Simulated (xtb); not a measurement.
xtb input (GFN1-xTB):

```bash
xtb mol.xyz --gfn 1 --sp --chrg 0 --uhf 1
```
mol.xyz:
```
4

Te    -0.03613614    -0.98424044     0.78497496
I      0.19657439     1.30204273    -0.71544716
N     -1.03270065    -2.27319276    -0.24788821
H     -1.31045855    -1.91541269    -1.16478127
```

End of the output:

```
         :::::::::::::::::::::::::::::::::::::::::::::::::::::
         ::                     SUMMARY                     ::
         :::::::::::::::::::::::::::::::::::::::::::::::::::::
         :: total energy             -11.411066881481 Eh    ::
         :: gradient norm              0.025085432301 Eh/a0 ::
         :: HOMO-LUMO gap              1.537644022042 eV    ::
         ::.................................................::
         :: SCC energy               -11.441067777826 Eh    ::
         :: -> electrostatic           0.024169948437 Eh    ::
         :: repulsion energy           0.031501728174 Eh    ::
         :: dispersion energy         -0.001500831759 Eh    ::
         :: halogen bond corr.        -0.000000000070 Eh    ::
         :: add. restraining           0.000000000000 Eh    ::
         :: total charge              -0.000000000000 e     ::
         :::::::::::::::::::::::::::::::::::::::::::::::::::::

           -------------------------------------------------
          |                Property Printout                |
           -------------------------------------------------

    * Orbital Energies and Occupations

         #    Occupation            Energy/Eh            Energy/eV
      -------------------------------------------------------------
         1        2.0000           -1.1623075             -31.6280
         2        2.0000           -0.8884172             -24.1751
         3        2.0000           -0.7003046             -19.0563
         4        2.0000           -0.5213653             -14.1871
         5        2.0000           -0.4698230             -12.7845
         6        2.0000           -0.4563129             -12.4169
         7        2.0000           -0.4450808             -12.1113
         8        2.0000           -0.4222861             -11.4910
         9        2.0000           -0.4220687             -11.4851
        10        1.0000           -0.3537178              -9.6252 (HOMO)
        11                         -0.2972104              -8.0875 (LUMO)
        12                         -0.2184787              -5.9451
        13                         -0.0875855              -2.3833
        14                         -0.0824212              -2.2428
        15                         -0.0732475              -1.9932
        16                         -0.0709469              -1.9306
Note: The following floating-point exceptions are signalling: IEEE_UNDERFLOW_FLAG IEEE_DENORMAL
normal termination of xtb
        17                         -0.0584322              -1.5900
        18                         -0.0048560              -0.1321
        19                          0.0001873               0.0051
        20                          0.0386655               1.0521
        21                          0.0798072               2.1717
       ...                                ...                  ...
        24                          0.6933717              18.8676
      -------------------------------------------------------------
                  HL-Gap            0.0565074 Eh            1.5376 eV
             Fermi-level           -0.3566787 Eh           -9.7057 eV

  Mulliken/CM5 charges         n(s)   n(p)   n(d)
     1Te    0.24317  0.34774   1.997  3.551  0.208
     2I    -0.01531 -0.00853   2.006  4.996  0.013
     3N    -0.42575 -0.71970   1.603  3.822  0.000
     4H     0.19789  0.38049   0.802  0.000  0.000

Wiberg/Mayer (AO) data.
largest (>0.10) Wiberg bond orders for each atom

 ---------------------------------------------------------------------------
     #   Z sym  total        # sym  WBO       # sym  WBO       # sym  WBO
 ---------------------------------------------------------------------------
     1  52 Te   2.823 --     3 N    1.698     2 I    1.116
     2  53 I    1.277 --     1 Te   1.116     3 N    0.149
     3   7 N    2.795 --     1 Te   1.698     4 H    0.948     2 I    0.149
     4   1 H    0.969 --     3 N    0.948
 ---------------------------------------------------------------------------

Topologies differ in total number of bonds
Writing topology from bond orders to xtbtopo.mol

 dipole moment from electron density (au)
     X       Y       Z
   0.4718   0.9175   0.2193  total (Debye):    2.681

           -------------------------------------------------
          | TOTAL ENERGY              -11.411066881481 Eh   |
          | GRADIENT NORM               0.025085432301 Eh/α |
          | HOMO-LUMO GAP               1.537644022042 eV   |
           -------------------------------------------------

------------------------------------------------------------------------
------------------------------------------------------------------------
 total:
 SCF:
```
